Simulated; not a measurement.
`[NH2][Sn]([F])([F])[Cl]` + CH₃OH → `C[O][Sn]([NH2])([F])[F]` + HCl  (ligand exchange at the Sn–Cl bond)

Gas-phase electronic energies from the program, PBE0-D4/def2-TZVP geometries. CCSD(T)/CBS adds triple-zeta CCSD(T) − MP2 to the extrapolated MP2 energy (def2 sets, frozen cores). This one scheme is used for every species. Functionals use def2-TZVPP. Elements past krypton have def2 core potentials. For Sn outer-core shells are correlated without core-valence functions, which leaves a few kJ/mol of doubt a bond. Each species was taken in one conformer, which may not be the lowest.

```
             level  ΔE (kcal/mol)
            PBE-D4           14.7
           BLYP-D4           13.3
          BHLYP-D4           15.7
           ωB97X-V           14.4
               PBE           15.1
      MP2/def2-SVP           13.1
SCS-MP2/def2-TZVPP           13.1
     HF/def2-QZVPP           17.2
```

Q: What does CCSD(T)/CBS give? (Best estimate.)

A: The calculation gave: +13.7 kcal/mol. The listed levels differ from it by 1.0, -0.4, 2.0, 0.7, 1.4, -0.6, -0.6, 3.5 kcal/mol.

Q: What do rigid-rotor, harmonic-oscillator terms from PBE0-D4/def2-TZVP frequencies (298.15 K, 1 bar) make of the CCSD(T)/CBS value? (An estimate is asked.)

A: The calculation gave: ΔZPE = -2.6 kcal/mol, ΔH = +11.8 kcal/mol, ΔS = -12 J/(mol·K), ΔG = +12.6 kcal/mol. Modes under 50 cm⁻¹ make the entropy rough.

Largest T1 diagnostic among the species: 0.014.

From BLYP to BHLYP (50 % exact exchange), in def2-TZVPP and without D4, ΔE moves by +1.9 kcal/mol. Leaving LDA and LC-ωPBE aside and taking each functional with its dispersion term where it has one, the values, not all of them listed here, spread over 2.7 kcal/mol, from BLYP-D4 to HSE06-D4. LDA lies −0.8 kcal/mol from PBE without D4.

CCSD(T)/CBS has its own doubt, a few kJ/mol and more with outer-core shells, so smaller differences from it don't rank the levels.

Wall-clock times of runs on species here (2 to 11 atoms): BLYP-D4/def2-TZVPP single point (4 runs), 0.2 to 3.5 s each on 2 to 4 threads; CCSD(T)/def2-SVP single point (4 runs), 0.1 to 32 s each on 2 to 4 threads; MP2/def2-QZVPP single point (2 runs), 8 to 11 s each on 2 to 4 threads, plus one NVIDIA H100 GPU for one of the runs; PBE0-D4/def2-TZVP vibrational analysis (4 runs), 1.5 to 98 s each on 2 to 4 threads, plus one NVIDIA H100 GPU for one of the runs. The processor was Arm Neoverse V2 (where recorded). Some hosts and some GPUs were shared, and the program was a development build.
